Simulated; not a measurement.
Ca II, configuration [Ne] 3s1 3p6 4s1 4p1 (not the ground configuration). Calculated with a radial shooting solver on a logarithmic mesh with Libxc functionals: non-relativistic Kohn-Sham, TPSS, spin-polarised, spherical densities, point nucleus; open shells are filled with parallel spins first; meta-GGA in the generalised Kohn-Sham scheme.

X-ray form factor f0, the Fourier transform of the density (f0(0) = 19):

sin(theta)/lambda (1/angstrom),f0 (electrons)
0.05,18.305
0.1,16.760
0.15,15.179
0.2,13.832
0.25,12.644
0.3,11.544
0.4,9.652
0.5,8.304
0.6,7.404
0.8,6.201
1,5.167
1.25,3.970
1.5,3.013
2,1.901

Time and hardware: the calculation behind this took 0.17 s of wall time on one thread (processor not recorded).
